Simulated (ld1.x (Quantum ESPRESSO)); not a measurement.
# What the settings do to the TM potential of Po (Z = 84)

Base potential:

ld1.x (Quantum ESPRESSO) 7.5 input, shortened:

```
&input
   title='Po', zed=84., rel=1, dft='PZ', iswitch=3,
   config='[Xe] 4f14 5d10 6s2 6p4'
 /
 &inputp
   pseudotype=2, tm=.true., lloc=0,
   nlcc=.false.
 /
3
6P  2  1   4.00   0.00  1.85  1.85  0.0
5D  3  2  10.00   0.00  1.45  1.45  0.0
6S  1  0   2.00   0.00  1.50  1.50  0.0
 &test
   configts(1)='5d10 6s2 6p4'
 /
```

Cutoffs, loose and tight: the cutoffs (Ry, on a coarse ladder) from which the occupation-weighted sum of valence levels, in a spherical-Bessel basis at the reference potential, stays within 10 and 1 mRy of its value at 400 Ry. They do not see the model core or the augmentation charge, which bear on the density cutoff. Test errors are all-electron minus pseudo excitation energies from the reference, over the configurations 5d10 6s2 6p3; 5d10 6s2 6p2; 5d10 6s2 6p1; 5d9 6s2 6p5; 5d10 6s1 6p5; 5d10 6s2 6p4.3; 5d10 6s2 6p0 (two spin-polarised tests are not counted in the largest error). A dash means not determined; rows that change the core or the reference have their own tests.

| change | outcome | cutoff, loose | cutoff, tight | bound ghosts | largest test error (meV) |
| --- | --- | --- | --- | --- | --- |
| base | generated | 70 Ry | 140 Ry | none | -104 |
| wave 6p (bound): rc 1.85 bohr becomes 6p (bound): rc 2.54 bohr | generated | 70 Ry | 140 Ry | none | -139 |
| functional Wu–Cohen | generated | 70 Ry | 140 Ry | none | -112 |
| wave 5d (bound): rc 1.45 bohr becomes 5d (bound): rc 1.78 bohr | generated | 70 Ry | 140 Ry | none | -101 |
| wave 6s (bound): rc 1.50 bohr becomes 6s (bound): rc 2.16 bohr | generated | 60 Ry | 100 Ry | none | -148 |
| core correction a·sin(br)/r model core inside 0.78 bohr | generated | 70 Ry | 140 Ry | none | -147 |
| type ultrasoft; waves now 6s (bound): rcut 1.30, rcutus 1.50 bohr; 6s channel at 1.35 Ry: rcut 1.30, rcutus 1.50 bohr; 6p (bound): rcut 1.60, rcutus 1.85 bohr; 6p channel at -0.1 Ry: rcut 1.60, rcutus 1.85 bohr; 5d (bound): rcut 1.25, rcutus 1.45 bohr; 5d channel at -2.1 Ry: rcut 1.25, rcutus 1.45 bohr; local potential all-electron potential smoothed inside 1.15 bohr (lloc = -1); augmentation PSQ, inside the norm-conserving radii | failed: chargeps: negative rho | – | – | – | – |
| all radii scaled by about 1.30 (s 1.94, p 2.40, d 1.88 bohr) | generated | 60 Ry | 100 Ry | none | -208 |

(1) What comes out with this change to the base: core [Xe] 4f14 5d10, valence charge 6; reference 6s2 6p4; waves now 6p (bound): rc 1.95 bohr; 6s (bound): rc 1.45 bohr?

Results:

(1) outcome: generated; cutoff, loose: 60 Ry; cutoff, tight: 160 Ry; bound ghosts: none; largest test error (meV): +284.

Timing: 9 timed runs behind this (1 unconverged or failed) lasted 0.88 to 3 s of wall time each (median 2.2 s), on one thread (processor not recorded).
